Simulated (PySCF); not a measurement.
## C₆ coefficients of unlike pairs at M06

Calculated with PySCF 2.14 from the dipole response of each species, C₆(A,B) = (3/π) ∫ α_A(iu) α_B(iu) du, in atomic units, from isotropic polarisabilities. For ions this is the dispersion term alone; charge-induced terms of lower order in 1/R come first.

| species | configuration | basis | relativity | α (bohr³) | C₆ (like pair) |
| --- | --- | --- | --- | --- | --- |
| Ta³⁺ | [Xe] 4f14 5d2 (3F) | def2-QZVPPD with the def2 core potential (60 electrons) (7s6p4d3f2g) | core potential | 7.348 | 33.27 |
| Rn | [Rn] (1S) | aug-cc-pVQZ-DK3 (10s9p7d4f2g) | spin-free X2C | 36.24 | 442.9 |
| Tc⁺ | [Kr] 4d5 5s1 (7S) | def2-TZVPPD with the def2 core potential (28 electrons) (6s4p3d2f1g) | core potential | 33.23 | 223.7 |
| Sn³⁺ | [Kr] 4d10 5s1 (2S) | aug-cc-pV5Z-PP with ECP28MDF (8s8p6d4f3g2h) | core potential | 8.846 | 32.68 |

Estimate C₆ for Sn³⁺ with Rn.

The integral gives 118.2. The combination rule 2 C_A C_B / (C_A α_B/α_A + C_B α_A/α_B) gives 119.6 and the geometric mean 120.3.

No spin-orbit coupling is included.

The other pairs:

```csv
pair,C₆
"Tc⁺, Ta³⁺",79.03
"Sn³⁺, Ta³⁺",32.61
"Tc⁺, Rn",309.5
"Rn, Ta³⁺",115.9
"Sn³⁺, Tc⁺",82.09
```
